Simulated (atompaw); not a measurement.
# Plane-wave convergence, PAW (atompaw) potential for tin (Sn)

tin, PAW, made with atompaw 4.2.0.5 (LDA (PW92), scalar-relativistic). Core [Ar] 3d10 4s2, reference 4p6 4d10 5s1.75 5p2.25. Waves: 5s (bound): rc 1.90 bohr; 5s channel at 0.65 Ry: rc 1.80 bohr; 4p (bound): rc 1.25 bohr; 5p (bound): rc 1.90 bohr; 4d (bound): rc 1.90 bohr; 4d channel at -1.25 Ry: rc 1.90 bohr. Local part: troulliermartins scheme with l = 3 at 0 Ry, radius 1.80 bohr. Core correction: smooth core density matched at 0.95 bohr. Augmentation charge: sinc compensation charge, radius 1.60 bohr; PAW radius 1.90 bohr; waves and projectors: custom polynom2 7 10 vanderbiltortho.

The pseudo-atom Hamiltonian at the reference potential is diagonalised in spherical Bessel functions j_l(qr) that vanish at 20 bohr, with q² up to the cutoff. All-electron valence levels (Ry): 5s -0.8113, 4p -6.6116, 5p -0.2960, 4d -1.9316.

Problem. How do the lowest levels (Ry) of each channel move with the cutoff, and are there ghosts?

Solution.

```tsv
cutoff (Ry)	s #1	s #2	p #1	p #2	d #1	f #1	Σ f·Δε (mRy)
8	-6.8298	-0.7318	-0.5866	-0.0051	-0.5534	0.1068	50721.6
25	-12.9581	-0.8113	-6.5843	-0.2960	-1.9310	0.1068	165.7
50	-13.0714	-0.8113	-6.6004	-0.2960	-1.9314	0.1068	65.5
100	-13.0800	-0.8113	-6.6040	-0.2960	-1.9315	0.1068	43.4
180	-13.0809	-0.8113	-6.6060	-0.2960	-1.9316	0.1068	30.3
400	-13.0815	-0.8113	-6.6109	-0.2960	-1.9316	0.1068	0.0
```

Result: ghost state, extra bound levels that the all-electron valence spectrum of the same l lacks: s at -178.0 eV (a true bound ghost makes a file unfit for plane-wave use); 10 mRy is reached at 300 Ry and 1 mRy at over 300 Ry.

Time and hardware: the atompaw run behind this needed 4 s (wall time) on one thread (processor not recorded).
